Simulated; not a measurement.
The ruthenium ion Ru2+, configuration [Ar] 3d10 4s1 4p6 4d6 5s1 (not the ground configuration). Method: Dirac Kohn-Sham, exchange-only LDA, spin-unpolarised, spherical densities, finite nucleus; open shells are shared between the two j in proportion to 2j + 1; Fermi nuclear charge, rms radius 4.4809 fm; computed with a radial shooting solver on a logarithmic mesh with Libxc functionals.

Normalised radial functions P(r) = r R(r) (large component), r in bohr:

r	4s1/2	5p3/2
0.003119	0.1061	0.0013
0.003632	0.1196	0.0017
0.004194	0.1334	0.0023
0.004844	0.1482	0.0030
0.005594	0.1637	0.0039
0.00646	0.1797	0.0051
0.007461	0.1959	0.0066
0.008616	0.2116	0.0085
0.009951	0.2262	0.0110
0.01149	0.2386	0.0141
0.01327	0.2478	0.0181
0.01533	0.2522	0.0229
0.0177	0.2501	0.0289
0.02044	0.2397	0.0361
0.02361	0.2190	0.0447
0.02727	0.1860	0.0547
0.03149	0.1394	0.0660
0.03666	0.0746	0.0791
0.04234	-0.0009	0.0921
0.04889	-0.0876	0.1048
0.05647	-0.1806	0.1159
0.06521	-0.2719	0.1238
0.07531	-0.3507	0.1264
0.08698	-0.4040	0.1214
0.1005	-0.4178	0.1066
0.116	-0.3795	0.0803
0.134	-0.2818	0.0420
0.1547	-0.1261	-0.0068
0.1787	0.0742	-0.0621
0.2064	0.2917	-0.1173
0.2383	0.4876	-0.1632
0.2752	0.6170	-0.1896
0.3179	0.6396	-0.1873
0.3701	0.5207	-0.1476
0.4274	0.2748	-0.0750
0.4936	-0.0682	0.0235
0.57	-0.4501	0.1323
0.6583	-0.7996	0.2306
0.7603	-1.0507	0.2960
0.878	-1.1612	0.3096
1.014	-1.1246	0.2615
1.171	-0.9701	0.1536
1.352	-0.7502	-0.0005
1.562	-0.5203	-0.1787
1.804	-0.3225	-0.3549
2.083	-0.1772	-0.5037
2.406	-0.0855	-0.6039
2.779	-0.0356	-0.6424
3.209	-0.0126	-0.6167
3.736	-0.0034	-0.5307
4.314	-0.0008	-0.4146
4.982	-0.0001	-0.2904
5.754	0.0000	-0.1807
6.645	0.0000	-0.0985
7.675	0.0000	-0.0464
8.863	0.0000	-0.0185
10.24	0.0000	-0.0061

4s1/2: eigenvalue -101.42 eV, 3 radial nodes at r = 0.0423, 0.170, 0.481 bohr, <r> = 1.01 bohr, 90 % of the charge inside 1.46 bohr. 5p3/2 (empty): eigenvalue -14.013 eV, 3 radial nodes at r = 0.152, 0.478, 1.35 bohr, <r> = 3.20 bohr, 90 % of the charge inside 4.65 bohr.

Time and hardware: the calculation behind this took 0.12 s of wall time on one thread of Intel Xeon Platinum 8559C. The host was shared, so the time is rough.
